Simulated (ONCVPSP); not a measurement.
## Building the ONCV potential for In (Z = 49) (PBE, scalar-relativistic).

- Element: indium
- Generator: ONCVPSP 4.0.1
- Type: optimised norm-conserving Vanderbilt (ONCV)
- Functional: PBE
- Relativity: scalar-relativistic
- Frozen core: [Kr] 4d10
- Valence charge: 3
- Reference configuration: 5s2 (charge +1)
- Partial waves: 5s: rc 1.60 bohr, ncon 4, nbas 7, qcut 3.7 1/bohr, local; p scattering state at 0.42 Ha: rc 1.70 bohr, ncon 4, nbas 8, qcut 4.5 1/bohr, 1 projector; d scattering state at 0.16 Ha: rc 1.60 bohr, ncon 3, nbas 7, qcut 6.8 1/bohr, 2 projectors, debl 3.4 Ha
- Local potential: the s channel
- Core correction: Teter function fitted to the true core (icmod 2), fcfact 0.5

All-electron outer shells of the reference configuration (PBE, scalar-relativistic, ld1.x):

| shell | level (eV) | outermost node (bohr) | outermost maximum (bohr) |
| --- | --- | --- | --- |
| 4d | -26.07 | 0.40 | 0.94 |
| 5s | -14.92 | 1.02 | 2.11 |

(1) Does this generation succeed?

Results:

(1) No. ONCVPSP 4.0.1 stopped with "optimize: ERROR ps0norm > uunorm, code will stop": the continuity conditions at rc already need more norm inside rc than the all-electron wave has, so norm conservation cannot be met. It happened in the s channel.

The ONCVPSP run behind this lasted 0.25 s of wall time on one thread (processor not recorded).
